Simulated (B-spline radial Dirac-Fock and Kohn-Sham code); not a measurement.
## Neutral darmstadtium: differential elastic cross section for electrons at 10 keV

Model: relativistic (Dirac) partial waves in the static field of the Dirac-Fock atom with Furness-McCarthy exchange, without polarisation or absorption potentials. Program: a B-spline atomic structure program.

```csv
θ (°),dσ/dΩ (Å²/sr),Sherman function
5,8.33,0.001
10,1.13,-0.001
15,0.356,-0.007
20,0.163,-0.011
25,0.0865,0.001
30,0.0508,0.029
35,0.0325,0.060
40,0.0220,0.071
45,0.0156,0.045
50,0.0117,-0.021
55,0.00925,-0.108
60,0.00780,-0.181
65,0.00692,-0.208
70,0.00634,-0.181
75,0.00587,-0.107
80,0.00539,-0.005
85,0.00484,0.112
90,0.00419,0.234
95,0.00349,0.355
100,0.00278,0.464
105,0.00213,0.537
110,0.00161,0.518
115,0.00129,0.319
120,0.00123,-0.055
125,0.00143,-0.385
130,0.00193,-0.519
135,0.00268,-0.511
140,0.00365,-0.448
145,0.00478,-0.373
150,0.00599,-0.301
155,0.00721,-0.237
160,0.00835,-0.181
165,0.00933,-0.131
170,0.0101,-0.085
175,0.0106,-0.042
```

The total elastic cross section is 1.10 Å², the first transport cross section 0.0670 Å² and the second, weighted with (3/2) sin²θ, 0.0965 Å². The mean deflection is ⟨1 − cos θ⟩ = 0.0610, and 1.9 % of the collisions scatter beyond 90°.

On this grid of angles the cross section has a minimum near 120°.

Phase shifts modulo π (rad) for κ = −1 to −5: -0.334, 0.603, -0.905, 1.062, 0.182.

Values without a named source are computed, but for edge energies of neutral atoms, which are taken from tables.
